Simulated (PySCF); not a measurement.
Exact simulation of a proton spin system

Molecule: Cu(py)Me (SMILES [CH3][Cu]<-[n]1ccccc1).

Bonds: Cu1-N2, Cu1-C13, N2-C3, N2-C7, C3-C4, C4-C5, C5-C6, C6-C7. C3 carries H8; C4 carries H9; C5 carries H10; C6 carries H11; C7 carries H12; C13 carries H14, H15, H16.

All values are calculated (PySCF): couplings computed with PBE/pcJ-1 (pcSseg-1 on Cu) (spin–dipole term only in couplings to heteroatoms), B3LYP/pcSseg-1 (pcSseg-2 on Cu) with gauge-including orbitals, PBE0-D3(BJ)/def2-SVP geometry. Fast rotation and ring inversion assumed for equivalent nuclei, one conformer, non-relativistic, no solvent.

References, each an isolated molecule treated in the same way: TMS for $^{1}$H (σ = 31.38 ppm).

Shifts (ppm): H8/H12 8.55, H9/H11 7.28, H10 7.72.
Couplings (Hz): H8–H9, H11–H12: 5.7; H8–H10, H10–H12: 1.7; H8–H11, H9–H12: 0.8; H9–H10, H10–H11: 7.9; H9–H11: 1.3.

The 5-spin Hamiltonian (Zeeman plus full scalar coupling among like nuclei) was diagonalised exactly; lines are Lorentzian, 1.0 Hz wide, and the maxima above 3 % are listed with the tallest set to 100.

Problem. Give the $^{1}$H peak list of this spin system at 60 MHz.

Solution. 
```json
{"Hz": "517.2", "ppm": "8.621", "height": "60"}
{"Hz": "515.5", "ppm": "8.591", "height": "100"}
{"Hz": "514.7", "ppm": "8.578", "height": "77"}
{"Hz": "512.5", "ppm": "8.542", "height": "50"}
{"Hz": "510.8", "ppm": "8.512", "height": "81"}
{"Hz": "509.9", "ppm": "8.498", "height": "96"}
{"Hz": "509.2", "ppm": "8.486", "height": "82"}
{"Hz": "473.8", "ppm": "7.897", "height": "9"}
{"Hz": "472.1", "ppm": "7.868", "height": "15"}
{"Hz": "470.3", "ppm": "7.838", "height": "9"}
{"Hz": "467.4", "ppm": "7.789", "height": "13"}
{"Hz": "464.6", "ppm": "7.743", "height": "44"}
{"Hz": "464.2", "ppm": "7.737", "height": "44"}
{"Hz": "461.5", "ppm": "7.691", "height": "16"}
{"Hz": "458.4", "ppm": "7.640", "height": "29"}
{"Hz": "456.6", "ppm": "7.610", "height": "47"}
{"Hz": "454.8", "ppm": "7.580", "height": "24"}
{"Hz": "443.5", "ppm": "7.391", "height": "75"}
{"Hz": "441.9", "ppm": "7.364", "height": "66"}
{"Hz": "438.1", "ppm": "7.302", "height": "58"}
{"Hz": "436.5", "ppm": "7.275", "height": "88"}
{"Hz": "434.7", "ppm": "7.245", "height": "37"}
{"Hz": "430.6", "ppm": "7.177", "height": "28"}
{"Hz": "429.8", "ppm": "7.162", "height": "31"}
{"Hz": "429.2", "ppm": "7.153", "height": "30"}
{"Hz": "428.4", "ppm": "7.140", "height": "25"}
```

Problem. And at 600 MHz?

Solution. 
Hz from δ = 0 (height): 5134.1 (76), 5132.5 (100), 5131.2 (48), 5129.0 (47), 5127.6 (98), 5126.0 (78), 4641.7 (14), 4640.0 (25), 4638.4 (14), 4633.8 (28), 4632.1 (53), 4630.4 (28), 4625.9 (16), 4624.2 (28), 4622.6 (15), 4375.1 (73), 4373.9 (43), 4369.9 (44), 4368.7 (80), 4367.2 (78), 4365.9 (41), 4362.1 (39), 4360.8 (68)

Problem. Among coupled protons with different shifts, which pair is furthest from first order, and how does the field change that?

Solution. H9 and H10: Δν/J is about 3.3 at 60 MHz (strongly coupled) and 33.4 at 600 MHz (close to first order). J in Hz doesn't depend on the field, while Δν in Hz grows in proportion to it. The system also holds chemically equivalent protons that couple differently to a partner (AA′BB′ or AA′XX′ type), and that part stays second order at any field.

Wall times with 16 atoms in the input: B3LYP/pcSseg-1 Cu:pcSseg-2 NMR shielding, 49 s; PBE/pcJ-1 Cu:pcSseg-1 indirect spin-spin coupling, 1.7 min. They ran on one thread of Arm Neoverse V1. Each time covers all that its run computed. The hosts were shared with other jobs.
